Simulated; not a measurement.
Relaxation path of hexafluorodisilane (intended: SMILES F[Si](F)(F)[Si](F)(F)F) (positions of Si5 and F7 exchanged). Level of theory: PBE0/def2-TZVP, restricted.

SMILES: F[Si](F)(F)[Si](F)(F)F
```xyz
8

F      1.9078    -0.2976    -1.2278
Si     1.1150    -0.0630     0.1202
F      1.7705     1.2355     0.7442
F      1.6069    -1.2409     1.0548
Si    -1.7697    -1.2322    -0.7557
F     -1.6106     1.2485    -1.0424
F     -1.1140     0.0612    -0.1222
F     -1.9059     0.2885     1.2289
```
Charge 0, spin multiplicity 1.

Energy above the end point at the optimiser's evaluations (trial steps that it rejected included):

(evaluation, kcal/mol): (1, 396.10); (4, 180.83); (7, 20.74); (9, 3.32); (12, 0.59); (15, 0.45); (18, 0.41); (21, 0.36); (23, 0.31); (26, 0.25); (29, 0.20); (32, 0.19); (34, 0.19); (37, 0.18); (40, 0.56); (43, 0.14); (46, 0.08); (48, 0.10); (51, 0.02); (54, 0.00)

Distances along the way (Å):

| evaluation | F7–F8 | Si2–Si5 | Si5–F7 | Si2–F7 |
|---|---|---|---|---|
| 1 | 1.58 | 3.23 | 1.58 | 2.25 |
| 11 | 3.03 | 4.47 | 2.90 | 1.57 |
| 22 | 3.21 | 4.56 | 3.09 | 1.57 |
| 32 | 3.12 | 4.32 | 3.08 | 1.57 |
| 43 | 3.04 | 4.25 | 3.11 | 1.57 |
| 54 | 2.95 | 4.17 | 3.22 | 1.57 |

Outcome: it ends as a complex of F4Si + F2Si (closest contact F7···F8 3.0 Å), SMILES F[Si](F)(F)F.F[Si]F; very flat minimum (lowest mode 16 cm⁻¹; its symmetry is not resolved) (C1). Distances between the pieces and their soft modes are only loosely converged. Another start of this set ends 29.4 kcal/mol lower at this level (the intended structure, SMILES F[Si](F)(F)[Si](F)(F)F; D3d).
